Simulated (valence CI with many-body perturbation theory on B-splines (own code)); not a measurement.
**Rf XXIV: electric-dipole lines**

Method: configuration interaction combined with many-body perturbation theory (CI+MBPT): three valence electrons over a frozen Dirac-Fock core [Xe] 4f14 5d10, radial functions for each j: 8 s, 8 p, 9 d, 9 f, 6 g, 3 h, 2 i, with the one-electron correlation potential Σ1, the two-electron term Σ2, the three-electron term Σ3, Breit, model QED; selected CI, second order for the rest (own B-spline code, finite nucleus).

No measured levels were compared; by estimate terms of the open shell hold to a few per cent of their energy, and close levels can change places; configurations with another count of f electrons can be misplaced by thousands of cm⁻¹. Core correlation moves these levels by up to 13000 cm⁻¹, and in measured spectra 5 to 20 % of such shifts remained as error; rates that hang on mixing are uncertain with them. The start configuration was taken from a lighter ion of the sequence.

Lines 151 to 200 of 224 in falling wavelength, among levels below 278990 cm⁻¹, chosen from the strongest by gf and those to the six lowest levels. Wavelengths and rates use the calculated energies, so an error of 2000 cm⁻¹ moves a line at 74.19 nm by 1.5 % and its rate by three times that or more. Electric multipoles are in the length gauge, E1 and E2 with the static RPA response of the core. Weak lines are less certain than strong ones. Lines between different terms over intervals too small for the method are left out, as are lines whose strength nearly cancels. Where a level lies close to another of its J and parity, the split of strength between their lines is uncertain. The highest levels of a list are the least certain.

Levels are named by their leading jj configuration (3d3/2^4 stands for four electrons in 3d with j = 3/2), which in mixed levels can hold well under half, so a name can repeat and another be missing. Letters in brackets count levels of one name in rising energy.

```tsv
λ vac (nm)	Upper	Lower	A (s⁻¹)	log gf	Branch %
74.19	(5f5/2^2 5f7/2) J=7/2 [a]	(5f5/2^2 6s) J=7/2	9.53e+03	-5.20	2.3
74.08	(5f7/2^3) J=11/2	(5f7/2^2 6s) J=9/2	7.86e+04	-4.11	3.7
73.96	(5f5/2^2 5f7/2) J=7/2 [b]	(5f5/2^2 6s) J=9/2	4.46e+04	-4.53	22.1
72.40	(5f5/2^2 5f7/2) J=1/2	(5f5/2^2 6s) J=3/2	2.12e+05	-4.48	62.4
72.32	(5f5/2^2 5f7/2) J=3/2 [b]	(5f5/2^2 6s) J=3/2	5.77e+04	-4.74	4.5
72.14	(5f5/2^2 5f7/2) J=5/2 [b]	(5f5/2^2 6s) J=3/2	2.12e+03	-6.00	0.2
71.84	(5f5/2 5f7/2^2) J=3/2 [b]	(5f5/2 5f7/2 6s) J=5/2 [a]	5.49e+05	-3.77	13.1
70.53	(5f5/2 5f7/2^2) J=7/2 [b]	(5f5/2 5f7/2 6s) J=9/2 [a]	1.56e+05	-4.03	17.0
69.94	(5f5/2^2 5f7/2) J=7/2 [b]	(5f5/2^2 6s) J=7/2	2.14e+03	-5.90	1.1
69.87	(5f5/2 5f7/2^2) J=11/2 [b]	(5f5/2 5f7/2 6s) J=9/2 [a]	2.97e+05	-3.58	24.6
69.77	(5f7/2^3) J=3/2	(5f5/2 5f7/2 6s) J=3/2 [b]	2.33e+05	-4.17	13.9
69.59	(5f5/2^2 5f7/2) J=11/2 [b]	(5f5/2^2 6s) J=9/2	5.42e+04	-4.33	3.4
69.30	(5f5/2 5f7/2^2) J=7/2 [c]	(5f5/2 5f7/2 6s) J=5/2 [b]	3.53e+05	-3.69	8.4
69.09	(5f5/2 5f7/2^2) J=5/2 [b]	(5f5/2 5f7/2 6s) J=5/2 [a]	1.05e+05	-4.35	4.4
68.94	(5f7/2^3) J=15/2	(5f5/2 5f7/2 6s) J=13/2	3.69e+04	-4.38	26.0
68.21	(5f5/2 5f7/2^2) J=11/2 [b]	(5f5/2 5f7/2 6s) J=11/2 [a]	1.63e+05	-3.87	13.5
67.64	(5f5/2^2 5f7/2) J=9/2 [b]	(5f5/2^2 6s) J=9/2	1.54e+05	-3.98	20.2
67.31	(5f5/2 5f7/2^2) J=9/2 [c]	(5f5/2 5f7/2 6s) J=11/2 [b]	4.35e+05	-3.53	17.1
66.52	(5f7/2^3) J=9/2	(5f5/2 5f7/2 6s) J=7/2 [b]	2.14e+05	-3.85	10.1
66.50	(5f5/2 5f7/2^2) J=7/2 [a]	(5f5/2^2 6s) J=5/2	7.52e+04	-4.40	7.6
66.48	(5f7/2^3) J=11/2	(5f5/2 5f7/2 6s) J=11/2 [b]	3.66e+05	-3.54	17.3
66.01	(5f5/2^2 5f7/2) J=5/2 [b]	(5f5/2^2 6s) J=7/2	1.96e+04	-5.12	2.1
65.73	(5f7/2^2 6s) J=7/2	(5f5/2 6s^2) J=5/2	1.52e+05	-4.10	69.9
64.94	(5f5/2 5f7/2^2) J=3/2 [a]	(5f5/2^2 6s) J=5/2	1.19e+05	-4.52	9.1
64.86	(5f7/2^3) J=9/2	(5f5/2 5f7/2 6s) J=9/2 [b]	6.59e+04	-4.38	3.1
64.27	(5f5/2^2 5f7/2) J=9/2 [b]	(5f5/2^2 6s) J=7/2	5.93e+04	-4.44	7.8
63.77	(5f5/2 5f7/2^2) J=7/2 [c]	(5f5/2 5f7/2 6s) J=7/2 [b]	7.97e+05	-3.41	19.0
62.88	(5f5/2 5f7/2^2) J=7/2 [c]	(5f5/2 5f7/2 6s) J=5/2 [a]	8.04e+05	-3.42	19.2
62.77	(5f5/2 5f7/2^2) J=9/2 [a]	(5f5/2^2 6s) J=9/2	1.08e+05	-4.20	24.4
62.50	(5f5/2 5f7/2^2) J=3/2 [a]	(5f5/2^2 6s) J=3/2	1.01e+05	-4.63	7.7
62.25	(5f5/2 5f7/2^2) J=7/2 [c]	(5f5/2 5f7/2 6s) J=9/2 [b]	9.16e+05	-3.37	21.9
62.24	(5f5/2 5f7/2^2) J=5/2 [a]	(5f5/2^2 6s) J=5/2	2.45e+05	-4.07	25.6
62.12	(5f7/2^3) J=11/2	(5f5/2 5f7/2 6s) J=13/2	8.36e+05	-3.24	39.6
61.92	(5f5/2 5f7/2^2) J=7/2 [a]	(5f5/2^2 6s) J=9/2	3.48e+05	-3.80	35.2
61.44	(6s^2 6p1/2) J=1/2	(5f5/2^2 6s) J=3/2	4.49e+05	-4.29	43.5
61.41	(5f7/2^2 6s) J=5/2	(5f5/2 6s^2) J=5/2	3.84e+05	-3.88	62.6
61.22	(5f5/2 5f7/2^2) J=7/2 [d]	(5f5/2 5f7/2 6s) J=5/2 [a]	2.57e+05	-3.94	2.9
61.09	(5f5/2 5f7/2^2) J=9/2 [c]	(5f5/2 5f7/2 6s) J=7/2 [b]	2.00e+05	-3.95	7.9
61.08	(5f5/2 5f7/2^2) J=11/2 [a]	(5f5/2^2 6s) J=9/2	7.62e+03	-5.29	2.3
60.71	(5f5/2 5f7/2^2) J=7/2 [b]	(5f5/2^2 6s) J=5/2	4.91e+03	-5.66	0.5
59.99	(5f5/2 5f7/2^2) J=5/2 [a]	(5f5/2^2 6s) J=3/2	7.01e+03	-5.64	0.7
59.86	(5f5/2 5f7/2^2) J=9/2 [a]	(5f5/2^2 6s) J=7/2	9.09e+02	-6.31	0.2
59.69	(5f5/2 5f7/2^2) J=9/2 [c]	(5f5/2 5f7/2 6s) J=9/2 [b]	3.63e+05	-3.71	14.3
59.08	(5f5/2 5f7/2^2) J=7/2 [a]	(5f5/2^2 6s) J=7/2	1.30e+05	-4.27	13.1
59.05	(5f5/2 5f7/2^2) J=7/2 [c]	(5f5/2 5f7/2 6s) J=9/2 [a]	1.78e+05	-4.13	4.3
59.04	(5f7/2^3) J=11/2	(5f5/2 5f7/2 6s) J=9/2 [b]	7.99e+04	-4.30	3.8
58.14	(5f5/2 5f7/2^2) J=1/2	(5f5/2^2 6s) J=3/2	4.07e+01	-8.38	0.0
58.00	(5f7/2^2 6s) J=3/2	(5f5/2 6s^2) J=5/2	1.88e+06	-3.42	99.9
57.99	(5f5/2 5f7/2^2) J=3/2 [b]	(5f5/2^2 6s) J=5/2	2.17e+06	-3.36	51.7
57.58	(5f5/2 5f7/2^2) J=7/2 [d]	(5f5/2 5f7/2 6s) J=9/2 [a]	8.82e+05	-3.46	10.0
```

(1) How does gf follow from A for the line at 62.24 nm?

Results:

(1) gf = 1.4992 × (2J+1)_upper × A / σ², with σ = 160673 cm⁻¹ and 2J+1 = 6: gf = 8.54e-05.

Cost: the run behind this needed 4 min of wall time on one thread of Intel Xeon Platinum 8259CL (Skylake/Cascade Lake). The host was shared, so the time is rough.
